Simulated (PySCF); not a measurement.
Magnetic shielding above rings: a mixed set.

Probes without a nucleus sit at each ring's centroid and 1 Å off its mean plane on both sides; NICS is minus the shielding there, NICSzz its component along the normal. Level: GIAO PBE0/pcSseg-1 (PySCF, non-relativistic, gas phase) on the GFN2-xTB geometries, one conformer each. Atom numbers follow the mapped SMILES.

Question: Order these rings by mean NICS(1)zz, lowest (most negative) first (ppm).
A. ring C2–Si3–C4–C5 in `[CH3:1][C@@H:2]1[SiH2:3][CH2:4][C@@H:5]1[CH:6]([Cl:7])[Cl:8]`
B. ring C2–C3–O4–C5–C8 in `[O:1]=[C:2]1[CH2:3][O:4][C@H:5]([CH2:6][Cl:7])[CH2:8]1`
C. ring C7–C8–C9–C10 in `[F:1]/[CH:2]=[CH:3]\[O:4][SiH2:5][CH2:6][CH:7]1[CH2:8][CH2:9][CH2:10]1`
D. ring C2–N3–N4–N5–C6 in `[CH3:1][c:2]1[nH:3][n:4][n:5][c:6]1[F:7]`
E. ring C4–C5–C6–C7–C9–C10 in `[N:1]#[C:2][CH2:3][c:4]1[cH:5][cH:6][c:7]([F:8])[cH:9][cH:10]1`
F. ring C5–C6–C7 in `[OH:1][SiH2:2]/[C:3](=[CH:4]\[CH:5]1[CH2:6][CH2:7]1)[CH2:8][CH2:9][F:10]`
G. ring C1–C2–P3–C4–C5–N6 in `[cH:1]1[cH:2][p:3][cH:4][cH:5][n:6]1`

Answer: D (-30.6), E (-27.5), G (-26.4), F (-22.6), B (-9.1), A (-0.2), C (4.7).

| SMILES | ring | NICS(0) | NICS(1) | NICS(1)zz | HOMA | rms pucker (Å) | ring atoms with four or more neighbours |
| --- | --- | --- | --- | --- | --- | --- | --- |
| Cc1[nH]nnc1F | 5-membered ring with 3 N; formal bonds all aromatic | -14.2 | -12.4 | -30.6 | 0.95 | 0.00 | 0 |
| N#CCc1ccc(F)cc1 | 6-membered carbocycle; formal bonds all aromatic | -10.2 | -11.3 | -27.5 | 1.00 | 0.00 | 0 |
| c1cpccn1 | 6-membered ring with N and P; formal bonds all aromatic | -5.8 | -10.4 | -26.4 | 0.93 | 0.00 | 0 |
| O[SiH2]/C(=C\C1CC1)CCF | 3-membered carbocycle; formal bonds all single | -43.0 | -8.2 | -22.6 | – | 0.00 | 3 |
| O=C1CO[C@H](CCl)C1 | 5-membered ring with O; formal bonds all single | -0.7 | -2.1 | -9.1 | – | 0.12 | 3 |
| C[C@@H]1[SiH2]C[C@@H]1C(Cl)Cl | 4-membered ring with Si; formal bonds all single | -0.8 | -1.9 | -0.2 | – | 0.10 | 4 |
| F/C=C\O[SiH2]CC1CCC1 | 4-membered carbocycle; formal bonds all single | 0.4 | -0.1 | 4.7 | – | 0.07 | 4 |

NICS(0) gives another order. The isotropic NICS(1) gives the same order. HOMA uses Krygowski's 1993 parameters; it is left out where a ring has a four-coordinate atom, a triple bond, no multiple bond or a kind of bond without parameters. NICS(1) and NICS(1)zz are means over the two faces.

Cost: 7 timed runs behind this (PBE0/pcSseg-1 NMR shielding; inputs of 10 to 23 atoms) took 17 s to 2.1 min of wall time each (median 53 s), on one thread of various Arm Neoverse and Intel Xeon processors (where recorded). Some hosts were shared with other jobs, which can slow a run.
